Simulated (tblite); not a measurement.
Record of a relaxation.

Compound: C18H10.
Bonds: C1–C2 (triple), C2–C3, C3–C4 (aromatic), C4–C5 (aromatic), C5–C6 (aromatic), C6–C7 (aromatic), C7–C8 (aromatic), C8–C9 (aromatic), C9–C10 (aromatic), C10–C11 (aromatic), C11–C12 (aromatic), C8–C13, C13–C14 (aromatic), C14–C15 (aromatic), C15–C16 (aromatic), C16–C17 (aromatic), C17–C18 (aromatic), C3–C12 (aromatic), C13–C18 (aromatic), C6–C18, C7–C12 (aromatic). Hydrogens: H19 on C1; H20 on C4; H21 on C5; H22 on C9; H23 on C10; H24 on C11; H25 on C14; H26 on C15; H27 on C16; H28 on C17.

Computed with GFN2-xTB (tblite), gas phase: L-BFGS steps from a force-field or distance-geometry start until the largest atomic force falls under 0.01 eV/Å. 6 of its 40 geometries are shown.

Step 0: E = -1185.4160 eV, largest atomic force 2.102 eV/Å
```
atom  x, y, z in Å  |  force x, y, z in eV/Å
C1      5.209    0.008   -0.662    0.192   0.031  -0.057
C2      4.030   -0.239   -0.599    0.456  -0.343  -0.047
C3      2.651   -0.565   -0.521    1.249  -1.447  -0.381
C4      2.182   -1.868   -0.659   -0.059   0.261   0.217
C5      0.808   -2.121   -0.571   -0.706  -0.198  -0.097
C6     -0.093   -1.089   -0.387    0.284  -1.528  -0.167
C7      0.432    0.189   -0.272   -0.970  -0.526   0.051
C8     -0.569    1.115   -0.075   -1.186   0.953   0.179
C9     -0.187    2.426    0.054   -1.933   0.112   0.181
C10     1.144    2.750   -0.003    1.656   0.808  -0.041
C11     2.137    1.792   -0.201   -0.694   1.954   0.345
C12     1.754    0.475   -0.330    1.056   0.500  -0.051
C13    -1.844    0.384   -0.064    0.827   0.279  -0.130
C14    -3.139    0.791    0.071   -0.821   1.196   0.285
C15    -4.189   -0.117    0.042    0.566  -0.456  -0.048
C16    -3.838   -1.452   -0.137   -1.713  -0.185  -0.007
C17    -2.543   -1.882   -0.295   -0.147  -1.102  -0.098
C18    -1.537   -0.976   -0.262    0.890   0.574   0.050
H19     6.250    0.240   -0.738   -0.717  -0.135   0.074
H20     2.869   -2.695   -0.796   -0.050   0.156  -0.024
H21     0.397   -3.114   -0.665    0.307  -0.245  -0.031
H22    -0.973    3.171    0.203    0.461   0.009  -0.018
H23     1.393    3.817    0.117    0.119  -0.657  -0.114
H24     3.174    2.049   -0.245    0.296   0.244   0.011
H25    -3.354    1.847    0.222    0.031  -0.121  -0.041
H26    -5.228    0.191    0.162    0.460  -0.117  -0.068
H27    -4.659   -2.176   -0.176    0.359   0.106   0.034
H28    -2.301   -2.925   -0.440   -0.214  -0.121  -0.007
```

Step 8: E = -1185.8097 eV, largest atomic force 0.193 eV/Å
```
atom  x, y, z in Å  |  force x, y, z in eV/Å
C1      5.218   -0.001   -0.670    0.031  -0.053  -0.016
C2      4.063   -0.330   -0.612   -0.009  -0.016  -0.008
C3      2.675   -0.596   -0.533    0.112  -0.026  -0.009
C4      2.163   -1.878   -0.648   -0.013  -0.056  -0.016
C5      0.786   -2.160   -0.579    0.086  -0.013   0.003
C6     -0.095   -1.122   -0.387    0.006  -0.022  -0.004
C7      0.432    0.183   -0.268    0.076   0.039  -0.007
C8     -0.585    1.143   -0.074   -0.033   0.080   0.018
C9     -0.227    2.461    0.063    0.116  -0.002  -0.007
C10     1.145    2.794    0.003   -0.177   0.076   0.015
C11     2.128    1.856   -0.189    0.024   0.017  -0.001
C12     1.785    0.498   -0.332    0.018  -0.042   0.004
C13    -1.839    0.398   -0.070   -0.079   0.022   0.013
C14    -3.145    0.822    0.081    0.008  -0.110  -0.025
C15    -4.157   -0.133    0.041   -0.025   0.042  -0.001
C16    -3.871   -1.477   -0.146    0.055   0.026   0.011
C17    -2.559   -1.913   -0.297    0.010   0.098   0.005
C18    -1.542   -0.978   -0.260   -0.069  -0.059  -0.004
H19     6.241    0.246   -0.732   -0.148  -0.056   0.016
H20     2.861   -2.694   -0.799   -0.089   0.037   0.011
H21     0.448   -3.183   -0.677    0.032   0.055   0.003
H22    -0.965    3.238    0.213    0.078  -0.038  -0.008
H23     1.422    3.834    0.113   -0.008  -0.026  -0.005
H24     3.174    2.125   -0.235   -0.037   0.121   0.019
H25    -3.374    1.871    0.225   -0.002  -0.106  -0.008
H26    -5.186    0.180    0.155    0.025  -0.013   0.000
H27    -4.677   -2.198   -0.173    0.028   0.049   0.002
H28    -2.338   -2.960   -0.442   -0.016  -0.023  -0.001
```

Step 16: E = -1185.8169 eV, largest atomic force 0.045 eV/Å
```
atom  x, y, z in Å  |  force x, y, z in eV/Å
C1      5.219   -0.023   -0.675    0.044  -0.008  -0.003
C2      4.062   -0.340   -0.614   -0.008  -0.003  -0.001
C3      2.676   -0.597   -0.534    0.033  -0.005   0.000
C4      2.163   -1.879   -0.648   -0.002   0.008  -0.010
C5      0.789   -2.158   -0.579    0.002  -0.001   0.008
C6     -0.090   -1.119   -0.387   -0.014   0.006   0.003
C7      0.437    0.188   -0.267    0.005   0.009  -0.002
C8     -0.585    1.144   -0.073   -0.002   0.024   0.004
C9     -0.227    2.461    0.063    0.011   0.015   0.000
C10     1.139    2.798    0.002   -0.015   0.020   0.008
C11     2.129    1.865   -0.188   -0.011  -0.011  -0.004
C12     1.792    0.503   -0.331    0.005  -0.019  -0.001
C13    -1.837    0.396   -0.071   -0.022   0.018   0.009
C14    -3.144    0.815    0.079   -0.001  -0.007  -0.001
C15    -4.158   -0.135    0.040   -0.002   0.001  -0.001
C16    -3.869   -1.477   -0.146    0.013   0.002   0.004
C17    -2.557   -1.911   -0.297   -0.009  -0.003  -0.004
C18    -1.538   -0.979   -0.261   -0.022   0.009   0.000
H19     6.236    0.231   -0.730   -0.002  -0.045  -0.003
H20     2.850   -2.701   -0.800    0.001   0.033   0.004
H21     0.453   -3.179   -0.676   -0.013  -0.005  -0.001
H22    -0.959    3.241    0.214   -0.014  -0.013  -0.001
H23     1.416    3.837    0.112   -0.017   0.020   0.001
H24     3.167    2.165   -0.229   -0.017  -0.010   0.000
H25    -3.378    1.859    0.224    0.011  -0.010  -0.002
H26    -5.186    0.178    0.156    0.017  -0.009  -0.003
H27    -4.675   -2.196   -0.172    0.020   0.001  -0.002
H28    -2.344   -2.960   -0.441    0.014  -0.016  -0.002
```

Step 23: E = -1185.8207 eV, largest atomic force 0.054 eV/Å
```
atom  x, y, z in Å  |  force x, y, z in eV/Å
C1      5.239   -0.074   -0.681   -0.018  -0.001   0.005
C2      4.069   -0.344   -0.618   -0.013   0.000   0.004
C3      2.679   -0.587   -0.535   -0.020   0.016   0.009
C4      2.162   -1.868   -0.650    0.008   0.001   0.003
C5      0.787   -2.148   -0.576    0.040  -0.012  -0.012
C6     -0.090   -1.110   -0.384    0.032  -0.011  -0.008
C7      0.440    0.196   -0.265   -0.020   0.024   0.010
C8     -0.587    1.147   -0.070   -0.020   0.036   0.004
C9     -0.239    2.466    0.066    0.016   0.037  -0.003
C10     1.125    2.812    0.004   -0.012  -0.007   0.003
C11     2.119    1.881   -0.185    0.013   0.002  -0.004
C12     1.794    0.514   -0.329   -0.041   0.006  -0.004
C13    -1.839    0.399   -0.069    0.009  -0.005   0.002
C14    -3.147    0.812    0.079    0.028   0.002  -0.001
C15    -4.155   -0.141    0.038   -0.007   0.020   0.006
C16    -3.860   -1.482   -0.147   -0.003  -0.003  -0.007
C17    -2.549   -1.913   -0.299    0.008   0.015   0.014
C18    -1.536   -0.974   -0.260    0.029  -0.033  -0.005
H19     6.262    0.153   -0.735   -0.016  -0.041  -0.006
H20     2.851   -2.688   -0.804   -0.009   0.021   0.001
H21     0.440   -3.168   -0.673    0.054   0.001  -0.004
H22    -0.979    3.238    0.217   -0.004   0.008   0.001
H23     1.391    3.855    0.110    0.013  -0.041  -0.001
H24     3.153    2.189   -0.225    0.021  -0.011  -0.006
H25    -3.378    1.857    0.224   -0.036   0.013   0.004
H26    -5.183    0.168    0.154   -0.026  -0.006   0.001
H27    -4.662   -2.205   -0.174   -0.035  -0.020  -0.001
H28    -2.330   -2.960   -0.443    0.010  -0.009  -0.005
```

Step 31: E = -1185.8246 eV, largest atomic force 0.041 eV/Å
```
atom  x, y, z in Å  |  force x, y, z in eV/Å
C1      5.248   -0.134   -0.685    0.013  -0.007  -0.002
C2      4.067   -0.342   -0.617    0.005   0.008   0.005
C3      2.676   -0.565   -0.533   -0.004   0.012  -0.002
C4      2.167   -1.849   -0.651   -0.004   0.000   0.005
C5      0.795   -2.135   -0.577    0.006  -0.006  -0.003
C6     -0.086   -1.099   -0.382    0.008  -0.019  -0.002
C7      0.435    0.209   -0.262   -0.009  -0.004   0.000
C8     -0.595    1.158   -0.067   -0.001   0.000  -0.003
C9     -0.252    2.478    0.068    0.022  -0.003   0.001
C10     1.112    2.825    0.006   -0.001   0.008  -0.003
C11     2.110    1.899   -0.184   -0.004   0.007   0.005
C12     1.789    0.532   -0.327   -0.018   0.003   0.000
C13    -1.842    0.401   -0.065   -0.003   0.001  -0.002
C14    -3.152    0.808    0.081    0.012  -0.001   0.000
C15    -4.156   -0.151    0.038   -0.005   0.007   0.005
C16    -3.854   -1.490   -0.148   -0.009  -0.008  -0.002
C17    -2.539   -1.914   -0.298   -0.005   0.011   0.000
C18    -1.532   -0.971   -0.257    0.006  -0.012  -0.001
H19     6.282    0.036   -0.747    0.017   0.004  -0.002
H20     2.860   -2.664   -0.807   -0.004   0.016   0.005
H21     0.463   -3.158   -0.674   -0.012   0.003  -0.004
H22    -0.998    3.246    0.219    0.040  -0.004  -0.006
H23     1.378    3.867    0.111    0.006   0.001   0.004
H24     3.145    2.208   -0.225   -0.003   0.005  -0.003
H25    -3.393    1.851    0.225   -0.015   0.009   0.004
H26    -5.186    0.153    0.151   -0.013  -0.008  -0.001
H27    -4.654   -2.214   -0.177   -0.015  -0.025  -0.003
H28    -2.312   -2.960   -0.445   -0.010   0.003   0.004
```

Step 39: E = -1185.8251 eV, largest atomic force 0.008 eV/Å
```
atom  x, y, z in Å  |  force x, y, z in eV/Å
C1      5.252   -0.142   -0.686    0.006   0.001   0.000
C2      4.069   -0.338   -0.616   -0.005  -0.004   0.001
C3      2.677   -0.561   -0.532   -0.003  -0.003  -0.002
C4      2.168   -1.844   -0.650   -0.002  -0.007   0.001
C5      0.797   -2.134   -0.577    0.001   0.002  -0.001
C6     -0.086   -1.099   -0.382    0.001   0.002   0.000
C7      0.434    0.210   -0.262   -0.001   0.005  -0.001
C8     -0.596    1.159   -0.067   -0.004   0.004   0.000
C9     -0.250    2.479    0.068    0.003   0.002   0.003
C10     1.113    2.827    0.006   -0.004   0.002  -0.002
C11     2.111    1.901   -0.184    0.001   0.002   0.001
C12     1.788    0.535   -0.327   -0.005  -0.001   0.001
C13    -1.843    0.402   -0.065   -0.001   0.003  -0.001
C14    -3.155    0.806    0.081    0.001   0.000   0.000
C15    -4.159   -0.153    0.038    0.000  -0.002   0.000
C16    -3.856   -1.492   -0.148    0.002  -0.003   0.001
C17    -2.541   -1.914   -0.297    0.004   0.001  -0.002
C18    -1.533   -0.971   -0.257    0.003   0.001   0.000
H19     6.286    0.023   -0.748    0.004   0.002   0.000
H20     2.863   -2.658   -0.806    0.001  -0.003   0.002
H21     0.464   -3.157   -0.676    0.002   0.007  -0.002
H22    -0.991    3.250    0.219    0.002  -0.003  -0.001
H23     1.379    3.869    0.113    0.002  -0.002   0.001
H24     3.145    2.210   -0.226    0.002  -0.002  -0.002
H25    -3.398    1.849    0.226   -0.003   0.002   0.002
H26    -5.190    0.149    0.151   -0.001  -0.001   0.000
H27    -4.655   -2.219   -0.178   -0.004  -0.003   0.000
H28    -2.314   -2.960   -0.444   -0.002  -0.002   0.002
```

Problem. Summarise the path.

Solution. The energy falls by 9.43 kcal/mol from step 0 to step 39; nine tenths of that is first reached at step 5. It falls at every step. The largest force goes from 2.102 to 0.008 eV/Å. Among the bonds C7–C12 changes most (a near tie, within 0.001 Å, with another), from 1.354 to 1.393 Å; the atoms move by 0.080 Å rms after alignment.

Problem. Follow the three bonds and two angles with the largest change from start to end.

Solution. 
```csv
step,E above end (kcal/mol),largest force (eV/Å),C7–C12 (Å),C3–C12 (Å),C9–C10 (Å),C6–C5–H21 (°),C14–C15–C16 (°)
0,9.43,2.102,1.354,1.387,1.371,116.8,116.1
2,3.08,0.554,1.378,1.417,1.412,117.5,118.8
3,2.13,0.879,1.385,1.420,1.400,118.0,119.4
5,0.87,0.411,1.389,1.426,1.406,120.0,121.3
7,0.46,0.199,1.391,1.423,1.414,121.2,121.4
8,0.35,0.193,1.391,1.424,1.413,121.8,121.3
10,0.25,0.080,1.391,1.426,1.408,122.1,121.0
12,0.22,0.055,1.392,1.426,1.407,122.0,120.9
14,0.20,0.046,1.392,1.425,1.408,121.9,120.8
15,0.19,0.042,1.392,1.425,1.408,121.9,120.8
17,0.18,0.047,1.392,1.426,1.408,121.8,120.8
19,0.16,0.052,1.393,1.427,1.407,121.7,120.9
20,0.15,0.048,1.393,1.427,1.407,121.6,120.9
22,0.12,0.057,1.394,1.427,1.408,121.4,120.9
24,0.09,0.058,1.393,1.427,1.408,121.4,120.9
25,0.08,0.060,1.393,1.428,1.407,121.4,120.9
27,0.05,0.057,1.392,1.427,1.407,121.5,120.9
29,0.02,0.050,1.393,1.426,1.408,121.8,120.9
31,0.01,0.041,1.393,1.426,1.409,122.0,120.9
32,0.01,0.026,1.393,1.426,1.408,122.0,120.9
34,0.00,0.019,1.393,1.426,1.408,122.0,121.0
36,0.00,0.012,1.393,1.426,1.408,121.9,121.0
37,0.00,0.011,1.393,1.425,1.408,121.9,121.0
39,0.00,0.008,1.393,1.426,1.408,121.9,120.9
```

The cost below is that of the whole relaxation. Time: 0.6 s. Hardware: one thread of an Arm Neoverse V1, shared host with 32 logical CPUs at a one-minute load of 10.
